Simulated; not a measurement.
Values are calculated unless marked as measured or tabulated.
Species: the actinium ion Ac4+. Configuration: [Hg] 6p5. Level of theory: Dirac Kohn-Sham, PBE, spin-unpolarised, spherical densities, finite nucleus; open shells are shared between the two j in proportion to 2j + 1; Fermi nuclear charge, rms radius 5.6697 fm (a radial shooting solver on a logarithmic mesh with Libxc functionals).

Unscreened Slater integrals over Kohn-Sham orbitals (eV). Large and small components are both included. Empty in this configuration: 5f5/2.

| integral | value |
|---|---|
| F0(6p3/2,6p3/2) | 12.703 |
| F2(6p3/2,6p3/2) | 7.0138 |
| F0(6p3/2,6p1/2) | 13.312 |
| G2(6p3/2,6p1/2) | 7.0217 |
| F0(6p3/2,6s1/2) | 13.840 |
| G1(6p3/2,6s1/2) | 8.4223 |
| F0(6p3/2,5d5/2) | 15.394 |
| F2(6p3/2,5d5/2) | 5.2219 |
| G1(6p3/2,5d5/2) | 1.5880 |
| G3(6p3/2,5d5/2) | 1.5203 |
| F0(6p3/2,5f5/2) | 13.771 |
| F2(6p3/2,5f5/2) | 6.5704 |
| G2(6p3/2,5f5/2) | 4.8494 |
| G4(6p3/2,5f5/2) | 3.5361 |
| F0(6p1/2,6p1/2) | 14.070 |
| F0(6p1/2,6s1/2) | 14.743 |
| G1(6p1/2,6s1/2) | 10.147 |
| F0(6p1/2,5d5/2) | 16.785 |
| G3(6p1/2,5d5/2) | 2.2369 |
| F0(6p1/2,5f5/2) | 14.708 |
| G2(6p1/2,5f5/2) | 5.8773 |
| F0(6s1/2,6s1/2) | 15.564 |
| F0(6s1/2,5d5/2) | 18.196 |
| G2(6s1/2,5d5/2) | 3.4509 |
| F0(6s1/2,5f5/2) | 15.592 |
| G3(6s1/2,5f5/2) | 5.4915 |
| F0(5d5/2,5d5/2) | 25.198 |
| F2(5d5/2,5d5/2) | 13.365 |
| F4(5d5/2,5d5/2) | 9.0784 |
| F0(5d5/2,5f5/2) | 18.943 |
| F2(5d5/2,5f5/2) | 8.5896 |
| F4(5d5/2,5f5/2) | 5.3935 |
| G1(5d5/2,5f5/2) | 9.8382 |
| G3(5d5/2,5f5/2) | 6.0287 |
| G5(5d5/2,5f5/2) | 4.2784 |
| F0(5f5/2,5f5/2) | 15.800 |
| F2(5f5/2,5f5/2) | 7.8640 |
| F4(5f5/2,5f5/2) | 5.0935 |

Run time: the run behind this needed 0.22 s of wall time on one thread (processor not recorded).
